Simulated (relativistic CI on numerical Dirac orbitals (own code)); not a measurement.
Method of calculation: Dirac-Coulomb-Breit CI, separate exchange-only KLI orbitals for each configuration, model QED (radiative potential, 1s self-energy scaled to tabulated hydrogen-like ionisation energies), unscaled Slater integrals (own radial code, finite nucleus).

Configuration list (outside the closed core 1s2): 2s, 2p, 3s, 3p, 3d, 4s, 4p, 4d, 4f, 5s, 5p, 5d, 5f, 5g, 6s, 6p, 6d. Levels of other configurations are missing.

At this charge energies of transitions that change n are usually good to better than 1 %, and those within a shell (Δn = 0) to a few per cent.

Outline of the computed level scheme of Ac LXXXVII. Lowest level of each configuration: 2s 2S_1/2 at 0.0 eV; 2p 2P°_1/2 at 269.1 eV; 3s 2S_1/2 at 17296.1 eV; 3p 2P°_1/2 at 17366.4 eV; 3d 2D_3/2 at 18441.8 eV; 4s 2S_1/2 at 23163.5 eV; 4p 2P°_1/2 at 23191.4 eV; 4d 2D_3/2 at 23640.4 eV; 4f 2F°_5/2 at 23757.8 eV.

Some strong electric-dipole decays among the lowest 15 levels: 3d 2D_3/2 → 2p 2P°_1/2 (3.7e+15 s⁻¹); 3d 2D_5/2 → 2p 2P°_3/2 (3.6e+15 s⁻¹); 3p 2P°_1/2 → 2s 2S_1/2 (1.8e+15 s⁻¹); 4d 2D_3/2 → 2p 2P°_1/2 (1.3e+15 s⁻¹); 4d 2D_5/2 → 2p 2P°_3/2 (1.2e+15 s⁻¹); 3p 2P°_3/2 → 2s 2S_1/2 (9.8e+14 s⁻¹); 4f 2F°_7/2 → 3d 2D_5/2 (7.9e+14 s⁻¹); 4f 2F°_5/2 → 3d 2D_3/2 (7.7e+14 s⁻¹).

The calculation behind this took 0.83 s of wall time on one thread (processor not recorded).
